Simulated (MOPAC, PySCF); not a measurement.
Al12H12N4Si, neutral singlet in the gas phase. 

Cartesian coordinates (Å):
```xyz
29

Si     0.9943     1.3464     0.3940
Al     0.8262    -0.1910    -1.8540
Al    -0.5135    -1.0035     0.3118
Al    -1.3054     1.1498    -1.0606
Al     0.8221    -0.1826     2.5130
Al    -0.5149     3.4038     0.2784
Al     3.0833     1.1407    -1.0618
Al     0.8582     2.5908    -2.0746
Al     2.1722    -1.0500     0.3368
Al    -1.3562     1.1682     1.6490
Al     0.8264     2.6191     2.7244
Al     2.3700     3.5747     0.3273
Al     3.2206     1.1158     1.8318
N      1.1620    -1.1852    -3.7031
H      1.9489    -1.8307    -3.5830
H      0.3805    -1.6994    -4.1210
H      1.4589    -0.4596    -4.3640
N     -1.6234    -2.8164     0.3949
H     -2.3344    -2.7525     1.1292
H     -2.0958    -3.0407    -0.4853
H     -0.9982    -3.5938     0.6264
N     -3.1176     1.5100    -2.1121
H     -2.9112     2.2377    -2.8036
H     -3.5603     0.7231    -2.5956
H     -3.7913     1.9022    -1.4475
N      0.9638    -1.0788     4.4322
H      0.0964    -0.9905     4.9699
H      1.2486    -2.0626     4.4257
H      1.6895    -0.5452     4.9217
```
Charge 0, multiplicity 1.

All levels are single points at this geometry (B3LYP-D3(BJ)/def2-SVP); Pople sets use spherical d functions. Orbital energies aren't observables, and empty levels follow the basis.

```csv
level,HOMO (eV),LUMO (eV),gap (eV),dipole (D),"vertical IE, Delta-SCF (eV)"
B3LYP-D3(BJ)/def2-SVP in PySCF,-3.64,-1.28,2.36,19.34,4.84
PBE-D3(BJ)/def2-SVP in PySCF,-3.30,-1.78,1.51,18.80,4.89
ωB97X-D3(BJ)/def2-SVP in PySCF,-5.23,0.08,5.31,21.30,4.87
B3LYP/6-31G* in PySCF,-3.56,-1.21,2.35,19.41,4.76
PBE/6-31G* in PySCF,-3.19,-1.69,1.50,18.89,4.78
HF/6-31G* in PySCF,-4.61,0.98,5.59,22.31,–
AM1 in MOPAC,-5.89,-1.08,4.81,20.01,–
PM6 in MOPAC,-4.83,-0.90,3.94,22.65,–
PM7 in MOPAC,-6.34,-1.67,4.67,20.45,–
```
